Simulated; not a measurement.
Consider the germylene loss: `[GeH3][NH]C1=C[SiH2]1` → `NC1=C[SiH2]1` + `[GeH2]`.

Calculated with an electronic-structure code (gas phase, PBE0-D4/def2-TZVP geometries, no zero-point term in ΔE). CCSD(T)/CBS is the MP2 limit (def2-TZVPP, def2-QZVPP) plus CCSD(T) − MP2 in def2-TZVPP, frozen cores. DFT in def2-TZVPP. HSE06 is defined as in plane-wave codes. For Ge outer-core shells are correlated without core-valence functions, which leaves a few kJ/mol of doubt a bond. Scalar relativity is left out up to krypton. One conformer a species, not always the lowest.

`[GeH3][NH]C1=C[SiH2]1`:

Z-matrix (Å, degrees):
```
Ge
N 1 1.849
H 1 1.536 2 109.2
H 1 1.536 2 109.2 3 120.1
H 1 1.534 2 105.6 3 -119.9
C 2 1.350 1 123.0 3 -60.0
H 2 1.005 1 120.4 3 120.1
Si 6 1.814 2 154.9 1 -179.9
C 6 1.346 2 137.9 1 -0.0
H 8 1.487 6 121.6 2 73.5
H 8 1.487 6 121.5 2 -73.7
H 9 1.082 6 137.0 2 -0.0
```

`NC1=C[SiH2]1`:

Z-matrix (Å, degrees):
```
Si
C 1 1.811
C 1 1.791 2 43.8
H 1 1.487 2 121.3 3 106.8
H 1 1.487 2 121.6 3 -106.7
N 2 1.348 1 153.9 3 175.9
H 3 1.082 1 154.5 2 -179.1
H 6 1.007 2 119.6 1 171.8
H 6 1.003 2 119.1 1 17.6
```

`[GeH2]`:

Cartesian coordinates in Å:
```
Ge 0.505 -0.454 -0.312
H 0.238 0.078 1.167
H -0.743 0.375 -0.855
```

```
             level  ΔE (kcal/mol)  difference from CCSD(T)/CBS
       LDA (SPW92)           48.7                          5.4
            PBE-D4           40.7                         -2.6
         revPBE-D4           39.6                         -3.7
           BLYP-D4           36.3                         -7.0
         r2SCAN-D4           45.0                          1.7
            B97M-V           43.5                          0.2
           PBE0-D4           43.1                         -0.2
        r2SCANh-D4           45.1                          1.8
        r2SCAN0-D4           45.4                          2.1
          HSE06-D4           43.0                         -0.3
          BHLYP-D4           41.7                         -1.6
      CAM-B3LYP-D4           41.5                         -1.8
           ωB97X-V           43.8                          0.5
           ωB97M-V           40.0                         -3.3
            B2PLYP           40.6                         -2.7
          PBE-QIDH           46.8                          3.5
               PBE           38.4                         -4.9
            revPBE           34.2                         -9.1
              BLYP           31.5                        -11.8
           r2SCANh           44.4                          1.1
           r2SCAN0           44.7                          1.4
             HSE06           41.1                         -2.2
         CAM-B3LYP           39.4                         -3.9
           LC-ωPBE           44.9                          1.6
RPA@PBE/def2-TZVPP           41.7                         -1.6
       HF/def2-SVP           37.6                         -5.7
      MP2/def2-SVP           47.5                          4.2
     CCSD/def2-SVP           41.3                         -2.0
  CCSD(T)/def2-SVP           42.5                         -0.8
     HF/def2-TZVPP           36.8                         -6.5
    MP2/def2-TZVPP           49.1                          5.8
SCS-MP2/def2-TZVPP           45.8                          2.5
   CCSD/def2-TZVPP           43.3                          0.0
CCSD(T)/def2-TZVPP           44.8                          1.5
     HF/def2-QZVPP           36.7                         -6.6
    MP2/def2-QZVPP           48.2                          4.9
SCS-MP2/def2-QZVPP           45.1                          1.8
      HF/CBS(def2)           36.6                         -6.7
     MP2/CBS(def2)           47.7                          4.4
    CCSD/CBS(def2)           41.9                         -1.4
       CCSD(T)/CBS           43.3                            0
```

**Question.** What do rigid-rotor, harmonic-oscillator terms from PBE0-D4/def2-TZVP frequencies (298.15 K, 1 bar) make of the CCSD(T)/CBS value? (Best estimate.)

**Answer.** The program gave: ΔZPE = -1.5 kcal/mol, ΔH = +42.7 kcal/mol, ΔS = 150 J/(mol·K), ΔG = +32.0 kcal/mol.

Largest T1 diagnostic among the species: 0.013.

The D4 term adds +3.7 kcal/mol with B3LYP and +2.1 kcal/mol with PBE0; it sums over pairs of atoms, weighted by their polarisabilities, and B3LYP, whose exchange is more repulsive, gets the larger term. From BLYP to BHLYP (50 % exact exchange), in def2-TZVPP and without D4, ΔE moves by +7.0 kcal/mol. Leaving LDA and LC-ωPBE aside and taking each functional with its dispersion term where it has one, the values spread over 10.5 kcal/mol, from BLYP-D4 to PBE-QIDH. LDA lies +10.3 kcal/mol from PBE without D4.

B3LYP here is the variant with VWN-RPA as its local correlation; programs differ in this.

CCSD(T)/CBS has its own doubt, a few kJ/mol and more with outer-core shells, so smaller differences from it don't rank the levels.

Wall times of runs on species here (3 to 12 atoms): BLYP-D4/def2-TZVPP single point (3 runs), 0.45 to 2.3 s each; LC-wPBE/def2-TZVPP single point (2 runs), 2.8 to 3.1 s each; B3LYP-D4/def2-TZVPP single point (3 runs), 0.7 to 8.5 s each; r2SCANh-D4/def2-TZVPP single point (3 runs), 1.1 to 7 s each; wB97M-V/def2-TZVPP single point (3 runs), 2 to 16 s each; PBE0-D4/def2-TZVP vibrational analysis (3 runs), 3 s to 4 min each. They ran on 2 to 4 threads of Arm Neoverse V1 or Intel Xeon Platinum 8488C (where recorded). Some hosts were shared, and the program was a development build.
